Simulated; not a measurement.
Reactions of F2HInSe (`[F][In]([F])[SeH]`).

Computed with an electronic-structure code on PBE0-D4/def2-TZVP structures; ΔE is electronic, products minus reactants. CBS: MP2 limit from def2 TZ/QZ plus the TZ coupled-cluster correction, frozen cores. This one scheme is used for every species. def2 core potentials past Kr. For Ga, In, Se outer-core shells are correlated without core-valence functions, which leaves a few kJ/mol of doubt a bond. Scalar relativity is left out up to krypton. Each species was taken in one conformer, which may not be the lowest.

**Question.** Order these by ΔE at CCSD(T)/CBS, lowest first. (An estimate is asked.)
A. `[F][In]([F])[SeH]` + CH₃SH → `C[S][In]([F])[F]` + H₂Se
B. `[F][In]([F])[SeH]` + H₂Se → `[SeH][SeH]` + `[F][InH][F]`
C. `[F][In]([F])[SeH]` + `[CH3][GaH][F]` → `[CH3][Ga]([F])[SeH]` + `[F][InH][F]`
D. `[F][In]([F])[SeH]` + `O[SiH3]` → `[F][In]([F])[O][SiH3]` + H₂Se
E. `[F][In]([F])[SeH]` + `C[O][AlH2]` → `C[O][AlH][SeH]` + `[F][InH][F]`
F. `[F][In]([F])[SeH]` + `N=C=O` → `O=C=[N][In]([F])[F]` + H₂Se

**Answer.** E (-25.8 kJ/mol), C (-10.8 kJ/mol), A (+27.1 kJ/mol), F (+66.4 kJ/mol), D (+83.3 kJ/mol), B (+103.7 kJ/mol).

Largest T1 diagnostic: 0.018, for `N=C=O`.

Wall-clock times of runs on species here: PBE0-D4/def2-TZVP vibrational analysis (13 runs), 4.5 s to 2.1 min each. They ran on 2 to 4 threads of various AMD EPYC, Arm Neoverse and Intel Xeon processors (where recorded), plus one NVIDIA H100 GPU for one of the runs. Some shared hosts and GPUs; development build.
